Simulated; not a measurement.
Reactions of C₃H₄Se₂, SMILES `C=CC(=[Se])[SeH]`.

Program: an electronic-structure code. Geometries: PBE0-D4/def2-TZVP. ΔE: electronic, gas phase. CCSD(T)/CBS is the MP2 limit (def2-TZVPP, def2-QZVPP) plus CCSD(T) − MP2 in def2-TZVPP, frozen cores. This one scheme is used for every species, atoms too. Open shells (•) are unrestricted, without spin–orbit coupling. Spin–orbit coupling would lower the free atoms: a little for C; clearly for Se. Elements past krypton have def2 core potentials. For In, Se, Sn outer-core shells are correlated without core-valence functions, so the limit isn't a true one: a few kJ/mol of doubt a bond, and 10 to 20 or more in all where bonds break to atoms. Scalar relativity is left out up to krypton. One conformer a species, not always the lowest.

```
                                                                reaction  MP2/CBS(def2) (kJ/mol)  CCSD(T)/CBS(def2) (kJ/mol)
                       `C=CC(=[Se])[SeH]` + PH₃ → `P[SeH]` + `C=CC=[Se]`                     -24                         -33
     `C=CC(=[Se])[SeH]` + `[SH][SnH3]` → `[SH][SnH2][SeH]` + `C=CC=[Se]`                     -99                        -105
                   `C=CC(=[Se])[SeH]` + `CNC` → `CNC[SeH]` + `C=CC=[Se]`                      36                          26
                                `C=CC(=[Se])[SeH]` → 3 C• + 4 H• + 2 Se•                    3450                        3367
                            `C=CC(=[Se])[SeH]` + H₂ → H₂Se + `C=CC=[Se]`                     -18                         -36
`C=CC(=[Se])[SeH]` + `[F][InH][Cl]` → `[F][In]([Cl])[SeH]` + `C=CC=[Se]`                    -117                        -124
```

Largest T1 diagnostic: 0.018, for `C=CC=[Se]`.

Wall times of runs on species here (2 to 11 atoms): PBE0-D4/def2-TZVPP single point (12 runs), 0.05 to 4.6 s each; MP2/def2-QZVPP single point (9 runs), 3.3 to 48 s each; PBE0-D4/def2-TZVP relaxation (12 runs), 0.15 s to 1.7 min each; PBE0-D4/def2-TZVP vibrational analysis (11 runs), 0.15 s to 3.8 min each. They ran on 2 to 4 threads of various AMD EPYC and Intel Xeon processors (where recorded). Some hosts were shared, and the program was a development build.
